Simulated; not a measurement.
Gas-phase electronic energies from the program, PBE0-D4/def2-TZVP geometries. CCSD(T)/CBS is the MP2 limit (def2-TZVPP, def2-QZVPP) plus CCSD(T) − MP2 in def2-TZVPP, frozen cores. For Ge outer-core shells are correlated without core-valence functions, which leaves a few kJ/mol of doubt a bond. Scalar relativity is left out up to krypton. Each species was taken in one conformer, which may not be the lowest.

Reaction (substitution at a C–O bond): `CCO[Si](C)(F)Cl` + `[NH2][GeH3]` → `CC[NH][GeH3]` + `C[Si](O)(F)Cl`

```tsv
species	HF/CBS(def2) energy (Eh)
`CCO[Si](C)(F)Cl`	-1041.38642
`[NH2][GeH3]`	-2132.80509
`CC[NH][GeH3]`	-2210.89552
`C[Si](O)(F)Cl`	-963.29654
```

Task: Work out ΔE.

Result: ΔE = (-2210.89552) + (-963.29654) − (-1041.38642) − (-2132.80509) = -0.00055 Eh = -1.4 kJ/mol. CCSD(T)/CBS gives -10.0 kJ/mol.

Largest T1 diagnostic among the species: 0.011.

In def2-TZVPP, CCSD(T) changes the Hartree–Fock value by −6.9 kJ/mol (the triples alone add −0.4 kJ/mol) and MP2 changes it by −10.6 kJ/mol.

Wall times of runs on species here: PBE0-D4/def2-TZVP vibrational analysis (3 runs), 38 s to 1.8 min each. They ran on 2 to 4 threads of AMD EPYC 7R13 (where recorded), plus one NVIDIA H100 GPU for one of the runs. Some shared hosts and GPUs; development build.
